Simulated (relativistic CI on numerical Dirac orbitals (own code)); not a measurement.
**Line list: Forbidden lines, Cn67+**

These numbers are calculated, not measured: Dirac-Coulomb-Breit CI, KLI orbitals optimised for each configuration, model QED (radiative potential, 1s self-energy scaled to tabulated hydrogen-like ionisation energies up to Z = 110 and extrapolated), unscaled Slater integrals (own radial code, finite nucleus).

Configuration list (outside the closed core [Ar] 3d10): 4s2 4p6 4d9, 4s2 4p6 4d8 4f, 4s2 4p5 4d10, 4s2 4p5 4d9 4f, 4s 4p6 4d10, 4s 4p6 4d9 4f, 4s2 4p6 4d8 5s, 4s2 4p6 4d7 4f 5s, 4s2 4p6 4d8 5p, 4s2 4p5 4d9 5s, 4s2 4p6 4d8 5f, 4s2 4p6 4d7 5s 5p, 4p6 4d10 4f, 4s2 4p5 4d9 5d, 4s2 4p6 4d8 6p, 4p6 4d10 5p, 4p6 4d9 4f2, 4p6 4d8 4f3, 4p5 4d10 4f2, 4p5 4d9 4f3, 4p6 4d8 4f2 5s, 4s2 4p6 4d7 5s2, 4s2 4p6 4d6 4f 5s2, 4s2 4p5 4d7 4f 5s2, 4s 4p6 4d7 4f 5s2, 4p6 4d10 5s, 4p5 4d10 4f 5s. Double excitations out of closed p, d and f shells are left out; levels of such configurations are missing from the list, as are those of other unlisted configurations, and high levels can miss mixing partners. These lack a partner that the ground configuration has and come out too high: 4s2 4p6 4d8 5p, 4s2 4p5 4d9 5s, 4s2 4p6 4d8 5f, 4s2 4p5 4d9 5d, 4s2 4p6 4d8 6p.

```tsv
λ vac (nm)	Lower	Upper	Type	A (s⁻¹)	E lower (Ry)	E upper (Ry)
2.8992	4s2 4p6 4d9 2D_5/2 [1]	4s2 4p6 4d8 4f 2G°_9/2 [17]	M2	5.92e+05	0.0000	31.4320
7.3064	4s2 4p6 4d8 4f 4G°_9/2 [7]	4s2 4p6 4d8 4f 2H°_9/2 [46]	M1	1.08e+06	28.2623	40.7344
7.4120	4s2 4p6 4d8 4f 4H°_11/2 [9]	4s2 4p6 4d8 4f 2H°_9/2 [46]	M1	1.54e+06	28.4398	40.7344
7.4633	4s2 4p6 4d8 4f 4G°_9/2 [7]	4s2 4p6 4d8 4f 2I°_11/2 [44]	M1	1.46e+06	28.2623	40.4722
7.5735	4s2 4p6 4d8 4f 4H°_11/2 [9]	4s2 4p6 4d8 4f 2I°_11/2 [44]	M1	9.41e+06	28.4398	40.4722
7.6023	4s2 4p6 4d8 4f 2G°_7/2 [10]	4s2 4p6 4d8 4f 2H°_9/2 [46]	M1	2.04e+06	28.7477	40.7344
7.8130	4s2 4p6 4d8 4f 2H°_9/2 [12]	4s2 4p6 4d8 4f 2H°_9/2 [46]	M1	7.65e+06	29.0710	40.7344
7.8174	4s2 4p6 4d8 4f 4F°_7/2 [5]	4s2 4p6 4d8 4f 2G°_9/2 [38]	M1	1.95e+06	27.8954	39.5522
7.9243	4s2 4p6 4d8 4f 4H°_13/2 [18]	4s2 4p6 4d8 4f 4G°_11/2 [57]	M1	6.88e+06	31.6249	43.1246
7.9556	4s2 4p6 4d8 4f 4I°_15/2 [15]	4s2 4p6 4d8 4f 2K°_15/2 [54]	M1	8.85e+06	31.3016	42.7559
8.0715	4s2 4p6 4d8 4f 4G°_9/2 [7]	4s2 4p6 4d8 4f 2G°_9/2 [38]	M1	7.24e+06	28.2623	39.5522
8.0882	4s2 4p6 4d8 4f 2F°_7/2 [19]	4s2 4p6 4d8 4f 2H°_9/2 [58]	M1	2.03e+06	31.8955	43.1621
8.1077	4s2 4p6 4d8 4f 2H°_11/2 [20]	4s2 4p6 4d8 4f 2H°_9/2 [58]	M1	1.33e+07	31.9227	43.1621
8.1120	4s2 4p6 4d8 4f 4F°_7/2 [5]	4s2 4p6 4d8 4f 4H°_9/2 [34]	M1	2.62e+06	27.8954	39.1289
8.1124	4s2 4p6 4d8 4f 2I°_13/2 [6]	4s2 4p6 4d8 4f 2K°_13/2 [37]	M1	8.68e+06	28.0853	39.3184
8.1201	4s2 4p6 4d8 4f 2G°_9/2 [17]	4s2 4p6 4d8 4f 4H°_11/2 [52]	M1	4.81e+06	31.4320	42.6544
8.1349	4s2 4p6 4d8 4f 2H°_11/2 [20]	4s2 4p6 4d8 4f 4G°_11/2 [57]	M1	7.56e+06	31.9227	43.1246
8.1827	4s2 4p6 4d9 2D_5/2 [1]	4s2 4p6 4d9 2D_3/2 [2]	M1	2.89e+07	0.0000	11.1365
8.1890	4s2 4p6 4d8 4f 4I°_15/2 [15]	4s2 4p6 4d8 4f 4I°_13/2 [49]	M1	3.19e+07	31.3016	42.4295
8.2005	4s2 4p6 4d8 4f 4H°_11/2 [9]	4s2 4p6 4d8 4f 2G°_9/2 [38]	M1	1.27e+06	28.4398	39.5522
8.2200	4s2 4p6 4d8 4f 2D°_3/2 [11]	4s2 4p6 4d8 4f 4D°_1/2 [41]	M1	1.72e+07	28.8369	39.9229
8.2251	4s2 4p6 4d8 4f 2G°_9/2 [17]	4s2 4p6 4d8 4f 2G°_7/2 [50]	M1	1.99e+07	31.4320	42.5110
8.2295	4s2 4p6 4d8 4f 4G°_11/2 [24]	4s2 4p6 4d8 4f 4G°_9/2 [62]	M1	1.46e+07	32.7639	43.8370
8.2621	4s2 4p6 4d8 4f 4H°_13/2 [18]	4s2 4p6 4d8 4f 4H°_11/2 [52]	M1	2.39e+07	31.6249	42.6544
8.3305	4s2 4p6 4d8 4f 2G°_7/2 [10]	4s2 4p6 4d8 4f 2F°_5/2 [39]	M1	1.02e+07	28.7477	39.6865
8.3340	4s2 4p6 4d8 4f 2I°_13/2 [6]	4s2 4p6 4d8 4f 4I°_11/2 [33]	M1	3.33e+07	28.0853	39.0196
8.3859	4s2 4p6 4d8 4f 4G°_9/2 [7]	4s2 4p6 4d8 4f 4H°_9/2 [34]	M1	3.89e+06	28.2623	39.1289
8.4341	4s2 4p6 4d8 4f 4H°_13/2 [18]	4s2 4p6 4d8 4f 4I°_13/2 [49]	M1	4.51e+06	31.6249	42.4295
8.4711	4s2 4p6 4d8 4f 4G°_9/2 [7]	4s2 4p6 4d8 4f 4I°_11/2 [33]	M1	9.93e+05	28.2623	39.0196
8.4780	4s2 4p6 4d8 4f 2G°_9/2 [17]	4s2 4p6 4d8 4f 4F°_9/2 [47]	M1	8.99e+06	31.4320	42.1805
8.4914	4s2 4p6 4d8 4f 2H°_11/2 [20]	4s2 4p6 4d8 4f 4H°_11/2 [52]	M1	5.48e+06	31.9227	42.6544
8.5136	4s2 4p6 4d8 4f 2G°_9/2 [22]	4s2 4p6 4d8 4f 2H°_9/2 [58]	M1	1.38e+07	32.4585	43.1621
8.5252	4s2 4p6 4d8 4f 4H°_11/2 [9]	4s2 4p6 4d8 4f 4H°_9/2 [34]	M1	2.78e+07	28.4398	39.1289
8.5843	4s2 4p6 4d8 4f 2F°_7/2 [19]	4s2 4p6 4d8 4f 2G°_7/2 [50]	M1	9.97e+06	31.8955	42.5110
8.6133	4s2 4p6 4d8 4f 4H°_11/2 [9]	4s2 4p6 4d8 4f 4I°_11/2 [33]	M1	1.58e+06	28.4398	39.0196
8.6731	4s2 4p6 4d8 4f 2H°_11/2 [20]	4s2 4p6 4d8 4f 4I°_13/2 [49]	M1	2.81e+06	31.9227	42.4295
8.6943	4s2 4p6 4d8 4f 2H°_9/2 [12]	4s2 4p6 4d8 4f 2G°_9/2 [38]	M1	8.29e+06	29.0710	39.5522
8.7636	4s2 4p6 4d8 4f 4G°_11/2 [24]	4s2 4p6 4d8 4f 2H°_9/2 [58]	M1	2.07e+06	32.7639	43.1621
8.7954	4s2 4p6 4d8 4f 4G°_11/2 [24]	4s2 4p6 4d8 4f 4G°_11/2 [57]	M1	6.95e+06	32.7639	43.1246
8.8601	4s2 4p6 4d8 4f 2F°_7/2 [19]	4s2 4p6 4d8 4f 4F°_9/2 [47]	M1	2.05e+06	31.8955	42.1805
8.8836	4s2 4p6 4d8 4f 2H°_11/2 [20]	4s2 4p6 4d8 4f 4F°_9/2 [47]	M1	5.80e+06	31.9227	42.1805
9.0601	4s2 4p6 4d8 4f 2H°_9/2 [12]	4s2 4p6 4d8 4f 4H°_9/2 [34]	M1	2.21e+06	29.0710	39.1289
9.0651	4s2 4p6 4d8 4f 2G°_9/2 [22]	4s2 4p6 4d8 4f 2G°_7/2 [50]	M1	3.18e+06	32.4585	42.5110
9.1597	4s2 4p6 4d8 4f 2H°_9/2 [12]	4s2 4p6 4d8 4f 4I°_11/2 [33]	M1	1.71e+06	29.0710	39.0196
11.087	4s2 4p6 4d8 4f 2F°_7/2 [28]	4s2 4p6 4d8 4f 4F°_9/2 [47]	M1	9.01e+06	33.9611	42.1805
```

Terms are leading LS components. Brackets give the number of a level in order of energy, since labels repeat. The list gives strong lines, with weight on those to low levels, among the lowest 400 of 8065 levels, so that lines to higher ones, which can be the strongest, are missing. Levels whose partners in the same complex of configurations lie outside the list can be far off, and so can their lines. Rates are taken at the computed energies, electric ones in the length gauge.

At this charge energies of transitions that change n are usually good to better than 1 %, and those within a shell (Δn = 0) to a few per cent.

LS names give the leading component of a level, which can be under half, so a name can repeat, a term be missing and a line seem to break the LS rules.

Run time: the run behind this took 10 s of wall time on one thread of Arm Neoverse V1. The host was shared with other jobs, which can slow a run.
